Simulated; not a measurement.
All-electron atom: V5+ in [He] 2s2 2p5 3s2 3p6 3d1 (not the ground configuration). All-electron calculation, scalar-relativistic Kohn-Sham, PBE, spin-polarised, spherical densities, finite nucleus; open shells are filled with parallel spins first; Fermi nuclear charge, rms radius 3.6002 fm. Program: a radial shooting solver on a logarithmic mesh with Libxc functionals.

Unscreened Slater integrals over Kohn-Sham orbitals (hartree). They are taken over the spin-up orbitals.

| integral | value |
|---|---|
| F0(3d,3d) | 0.97045 |
| F2(3d,3d) | 0.47389 |
| F4(3d,3d) | 0.30021 |
| F0(3d,3p) | 0.97793 |
| F2(3d,3p) | 0.47796 |
| G1(3d,3p) | 0.57915 |
| G3(3d,3p) | 0.36143 |
| F0(3d,3s) | 0.99182 |
| G2(3d,3s) | 0.44776 |
| F0(3d,2p) | 1.2985 |
| F2(3d,2p) | 0.28166 |
| G1(3d,2p) | 0.21896 |
| G3(3d,2p) | 0.12458 |
| F0(3p,3p) | 0.99433 |
| F2(3p,3p) | 0.50315 |
| F0(3p,3s) | 1.0076 |
| G1(3p,3s) | 0.67091 |
| F0(3p,2p) | 1.3401 |
| F2(3p,2p) | 0.27933 |
| G0(3p,2p) | 0.10982 |
| G2(3p,2p) | 0.11563 |
| F0(3s,3s) | 1.0222 |
| F0(3s,2p) | 1.3532 |
| G1(3s,2p) | 0.11597 |
| F0(2p,2p) | 3.4078 |
| F2(2p,2p) | 1.6059 |

Derived for the open shells (J is the average intra-shell exchange parameter used in DFT+U). 2p: J = F2/5 = 0.3212 hartree. 3d: Racah B = F2/49 - 5 F4/441 = 0.006267 hartree, C = 35 F4/441 = 0.02383 hartree, C/B = 3.80, F4/F2 = 0.633, J = (F2 + F4)/14 = 0.05529 hartree.

Cost: the calculation behind this took 0.18 s of wall time on one thread (processor not recorded).
